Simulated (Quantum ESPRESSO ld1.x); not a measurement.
Fm LXXVI, configuration [Ar] 3d7. All-electron calculation, Dirac Kohn-Sham, PBEsol, spin-unpolarised, spherical densities, point nucleus; open shells are shared between the two j in proportion to 2j + 1. Program: ld1.x of Quantum ESPRESSO 7.5.

Normalised radial functions P(r) = r R(r) (large component), r in bohr:

r,3s1/2,3d5/2
0.00164,0.9655,0.0004
0.002035,1.0584,0.0007
0.002526,1.1428,0.0013
0.003135,1.2094,0.0023
0.003891,1.2457,0.0043
0.004829,1.2358,0.0078
0.005993,1.1603,0.0140
0.007438,0.9980,0.0251
0.009158,0.7417,0.0435
0.01137,0.3600,0.0759
0.01411,-0.1342,0.1306
0.01751,-0.7063,0.2199
0.02173,-1.2793,0.3613
0.02697,-1.7272,0.5758
0.03347,-1.8864,0.8839
0.04154,-1.5973,1.2960
0.05155,-0.7806,1.7968
0.06398,0.4705,2.3269
0.07941,1.8418,2.7727
0.09855,2.8705,2.9851
0.1213,3.1693,2.8509
0.1506,2.6955,2.3426
0.1869,1.7530,1.5981
0.232,0.8463,0.8659
0.2879,0.2883,0.3527
0.3573,0.0645,0.1006
0.4435,0.0086,0.0184

3s1/2: eigenvalue -12352.0 eV, 2 radial nodes at r = 0.0134, 0.0593 bohr, <r> = 0.125 bohr, 90 % of the charge inside 0.185 bohr. 3d5/2: eigenvalue -9681.7 eV, 0 radial nodes, <r> = 0.120 bohr, 90 % of the charge inside 0.184 bohr.

The run behind this needed 0.6 s (wall time) on one thread (processor not recorded).
